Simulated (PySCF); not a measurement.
Isomers of C2H12Si4.

All values: wB97X-D/def2-SVPD (PySCF) at GFN2-xTB geometries, gas phase, one conformer each. Core orbitals are frozen in the response; Δα² is half the sum of the squared differences of the principal polarisabilities.

Problem. Rank by HOMO–LUMO gap, lowest first.
A. `C[Si@@H]1[SiH2]C[Si@H]1[SiH3]`
B. `[CH3:1][Si@@H:2]1[SiH2:3][CH2:4][SiH2:5][SiH2:6]1` with C1–Si2–Si3–C4 -138°, Si2–Si3–C4–Si5 39°, Si3–C4–Si5–Si6 -40°, C4–Si5–Si6–Si2 21°
C. `C[Si@@H]1[SiH2]C[Si@@H]1[SiH3]`
D. `C[Si]1(C)[SiH2][SiH2][SiH2]1`
E. `[CH2:1]=[CH:2][Si@@H:3]([SiH3:4])[SiH2:5][SiH3:6]` with C1–C2–Si3–Si4 119°, C2–Si3–Si5–Si6 -29°
F. `[CH2:1]1[SiH2:2][CH2:3][SiH2:4][SiH2:5][SiH2:6]1` with Si6–C1–Si2–C3 68°, C1–Si2–C3–Si4 -68°, Si2–C3–Si4–Si5 53°, C3–Si4–Si5–Si6 -36°

Solution. D (9.24 eV), C (9.65 eV), A (9.86 eV), B (10.01 eV), E (10.28 eV), F (10.80 eV).

Problem. Rank by dipole moment, highest first.
A. `[CH3:1][Si@@H:2]1[SiH2:3][CH2:4][SiH2:5][SiH2:6]1` with C1–Si2–Si3–C4 -138°, Si2–Si3–C4–Si5 39°, Si3–C4–Si5–Si6 -40°, C4–Si5–Si6–Si2 21°
B. `C[Si]1(C)[SiH2][SiH2][SiH2]1`
C. `C[Si@@H]1[SiH2]C[Si@H]1[SiH3]`
D. `[CH2:1]1[SiH2:2][CH2:3][SiH2:4][SiH2:5][SiH2:6]1` with Si6–C1–Si2–C3 68°, C1–Si2–C3–Si4 -68°, Si2–C3–Si4–Si5 53°, C3–Si4–Si5–Si6 -36°

Solution. B (1.31 D), D (0.97 D), C (0.74 D), A (0.47 D).

All values together:

| SMILES | μ (D) | HOMO (eV) | LUMO (eV) | α (Å³) | Δα (Å³) |
| --- | --- | --- | --- | --- | --- |
| C[Si@@H]1[SiH2]C[Si@@H]1[SiH3] | 0.36 | -9.00 | 0.65 | 20.68 | 5.93 |
| C[C@H]1[SiH2][Si@H]([SiH3])[SiH2]1 | 0.55 | -9.27 | 0.75 | 20.84 | 7.62 |
| C[Si@@H]1[SiH2]C[SiH2][SiH2]1 | 0.47 | -9.27 | 0.74 | 20.10 | 5.50 |
| C[Si]1(C)[SiH2][SiH2][SiH2]1 | 1.31 | -8.92 | 0.31 | 20.99 | 5.43 |
| C[Si@@H]1[SiH2]C[Si@H]1[SiH3] | 0.74 | -9.00 | 0.87 | 20.88 | 7.02 |
| [SiH3][Si]1([SiH3])CC[SiH2]1 | 0.76 | -9.10 | 0.94 | 20.95 | 4.60 |
| [SiH3]C[Si@H]1C[SiH2][SiH2]1 | 0.39 | -9.10 | 0.89 | 20.15 | 6.83 |
| [SiH3]C[SiH]1[SiH2]C[SiH2]1 | 0.61 | -9.12 | 0.79 | 20.11 | 6.45 |
| C1[SiH2]C[SiH2][SiH2][SiH2]1 | 0.97 | -9.67 | 1.13 | 19.43 | 5.26 |
| C[C@H]1[SiH2][Si@@H]([SiH3])[SiH2]1 | 0.56 | -9.27 | 0.67 | 20.75 | 5.73 |
| C=C[Si@@H]([SiH3])[SiH2][SiH3] | 0.68 | -9.28 | 1.00 | 21.35 | 4.82 |

Conformers: `[CH3:1][Si@@H:2]1[SiH2:3][CH2:4][SiH2:5][SiH2:6]1` with C1–Si2–Si3–C4 -138°, Si2–Si3–C4–Si5 39°, Si3–C4–Si5–Si6 -40°, C4–Si5–Si6–Si2 21°; `[SiH3:1][Si:2]1([SiH3:3])[CH2:4][CH2:5][SiH2:6]1` with Si1–Si2–C4–C5 99°, Si2–C4–C5–Si6 17°, C4–C5–Si6–Si2 -14°, Si1–Si2–Si6–C5 -95°; `[SiH3:1][CH2:2][Si@H:3]1[CH2:4][SiH2:5][SiH2:6]1` with Si1–C2–Si3–C4 67°; `[SiH3:1][CH2:2][SiH:3]1[SiH2:4][CH2:5][SiH2:6]1` with Si1–C2–Si3–Si4 162°; `[CH2:1]1[SiH2:2][CH2:3][SiH2:4][SiH2:5][SiH2:6]1` with Si6–C1–Si2–C3 68°, C1–Si2–C3–Si4 -68°, Si2–C3–Si4–Si5 53°, C3–Si4–Si5–Si6 -36°; `[CH2:1]=[CH:2][Si@@H:3]([SiH3:4])[SiH2:5][SiH3:6]` with C1–C2–Si3–Si4 119°, C2–Si3–Si5–Si6 -29°.

Cost: 11 timed runs behind this (TDDFT wB97X-D/def2-SVPD; inputs of 18 atoms) needed 43 s to 2.6 min of wall time each (median 1.8 min), on one thread of Arm Neoverse N1 or Intel Xeon at 2.5 GHz (where recorded). Some hosts were shared with other jobs, which can slow a run.
